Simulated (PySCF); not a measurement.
PBE on Fr⁸¹⁺ (francium, charge +81)

Configuration: [He] 2s2 2p2, high-spin 3P determinant. All numbers are calculated (PySCF 2.14, scalar relativity by spin-free X2C-1e, in an even-tempered Gaussian basis (18 s from 66 bohr⁻², ratio 2.2; 13 p from 86 bohr⁻², ratio 2.2; 5 d from 320 bohr⁻², ratio 2.4; 5 f from 480 bohr⁻², ratio 2.4; 4 g from 710 bohr⁻², ratio 2.4)).

| Property | Result |
| --- | --- |
| Total energy | -12411.26 hartree |
| One-electron energy | -12741.42 hartree |
| Hartree (Coulomb) energy | 452.67 hartree |
| Exchange-correlation energy | -122.52 hartree |
| ⟨S²⟩ | 2.0000 |
| ⟨L²⟩ | 2.000 |
| Sum of ⟨r⟩ | 0.2547 bohr |
| Sum of ⟨r²⟩ | 0.01618 bohr² |
| Traceless quadrupole moment −½Σ⟨3z² − r²⟩ along its main axis | 0.00143 e·bohr² |

```json
{"shell": "1s α", "electrons": "1", "mean orbital energy (eV)": "-111069.9", "rms radius, mean of both spins (bohr)": "0.0166"}
{"shell": "1s β", "electrons": "1", "mean orbital energy (eV)": "-111025.8", "rms radius, mean of both spins (bohr)": "0.0166"}
{"shell": "2s α", "electrons": "1", "mean orbital energy (eV)": "-27377.4", "rms radius, mean of both spins (bohr)": "0.0651"}
{"shell": "2s β", "electrons": "1", "mean orbital energy (eV)": "-27295.2", "rms radius, mean of both spins (bohr)": "0.0651"}
{"shell": "2p α", "electrons": "2", "mean orbital energy (eV)": "-24780.5", "rms radius, mean of both spins (bohr)": "0.0598"}
```

Spin-orbit coupling is strong in this species (close to jj coupling), so the high-spin LS determinant is a model state, not a physical level.

Densities and radii are taken from the X2C orbitals without a picture-change correction, which distorts them close to the nucleus.
